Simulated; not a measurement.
Results of a calculation; reference values are marked as such.
Task: The mean radii <r> (bohr) of the occupied orbitals of an atom or ion are listed with their occupations. Level of theory: Dirac Kohn-Sham, PBEsol, spin-unpolarised, spherical densities, finite nucleus; Fermi nuclear charge, rms radius of each element as measured or else 0.836 A^(1/3) + 0.57 fm (a radial shooting solver on a logarithmic mesh with Libxc functionals).

| orbital | occ. | <r> |
|---|---|---|
| 1s1/2 | 2 | 0.01323 |
| 2s1/2 | 2 | 0.05469 |
| 2p1/2 | 2 | 0.04412 |
| 2p3/2 | 4 | 0.05461 |
| 3s1/2 | 2 | 0.1413 |
| 3p1/2 | 2 | 0.1324 |
| 3p3/2 | 4 | 0.1504 |
| 3d3/2 | 4 | 0.1294 |
| 3d5/2 | 6 | 0.1347 |
| 4s1/2 | 2 | 0.2874 |
| 4p1/2 | 2 | 0.2825 |
| 4p3/2 | 4 | 0.3099 |
| 4d3/2 | 4 | 0.2971 |
| 4d5/2 | 2 | 0.3045 |

Name the element and its charge. Open shells, if any, fill j = l - 1/2 first.

Result: Z = 94, plutonium, charge +52: Pu52+ in [Kr] 4d6. The 1s radius gives Z: for a bare nucleus <r> = (2 gamma + 1)/(2Z) with gamma = sqrt(1 - (Z/c)^2), 0.01306 bohr for Z = 94, and screening makes it slightly larger (0.01323 here). The occupations add up to 42, and the charge is Z minus that.

Time and hardware: the run behind this took 0.16 s (wall time) on one thread (processor not recorded).
